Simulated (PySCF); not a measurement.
Molecule: `C[Si](C)(Cl)[Si](C)(Cl)Cl`, C3H9Cl3Si2.

Bonds (- single, = double, # triple, : aromatic): C1-Si2, Si2-C3, Si2-Cl4, Si2-Si5, Si5-C6, Si5-Cl7, Si5-Cl8. C1 carries H9, H10, H11; C3 carries H12, H13, H14; C6 carries H15, H16, H17.

Geometry PBE0-D3(BJ)/def2-SVP throughout; GIAO in PySCF, gas phase, one conformer, non-relativistic; equivalent atoms averaged; functional PBE0.

(1) How do the shifts δ (against TMS, HCl at the same level) depend on the basis set? (ppm; last column core-seconds on shared hosts with different chips, so compare them loosely)

(2) Which nucleus moves most, in ppm?

(3) Taking the largest basis, 6-311+G(2d,p) (310 functions), as the yardstick, rank the others by their worst heavy-atom deviation.

Answers

(1) 
```tsv
basis set	functions	C6	C1/C3	Si5	Si2	Cl7/Cl8	Cl4	H15/H16/H17	H9/H10/H11/H12/H13/H14	core-s
STO-3G	69	3.2	1.3	45.6	21.3	-114.8	-149.0	0.95	0.71	6.7
pcSseg-0	110	7.9	1.8	84.2	40.6	18.7	-73.1	0.98	0.71	15
6-31G	110	6.1	0.9	99.9	55.9	4.0	-81.6	0.71	0.48	14
6-31G*	150	5.9	1.0	70.9	39.6	24.7	-52.2	0.58	0.38	20
cc-pVDZ	177	6.9	1.6	53.7	29.9	51.1	-24.2	0.78	0.53	33
def2-SVP	177	6.4	1.2	55.5	29.6	52.9	-22.0	0.79	0.52	29
pcSseg-1	216	6.5	1.2	48.9	26.3	62.8	-15.6	0.81	0.54	58
aug-cc-pVDZ	285	6.0	1.3	41.1	23.8	68.8	-2.0	0.89	0.61	71
6-311+G(2d,p)	310	6.9	1.7	41.1	21.7	81.7	8.0	0.82	0.58	63
```

(2) Cl7/Cl8 (chlorine bonded to Si): from -114.8 ppm with STO-3G to 81.7 ppm with 6-311+G(2d,p). The smallest spread is 0.33 ppm, at H9/H10/H11/H12/H13/H14. Proton shifts span only some 12 ppm, so a few tenths of a ppm matter as much there as several ppm in carbon.

(3) aug-cc-pVDZ 12.9 ppm (285 functions), pcSseg-1 23.6 ppm (216 functions), def2-SVP 30.0 ppm (177 functions), cc-pVDZ 32.2 ppm (177 functions), 6-31G* 60.2 ppm (150 functions), pcSseg-0 81.1 ppm (110 functions), 6-31G 89.6 ppm (110 functions), STO-3G 196.5 ppm (69 functions).

A small basis that lands close on one nucleus may do so by chance; judge by the trend and by all nuclei.
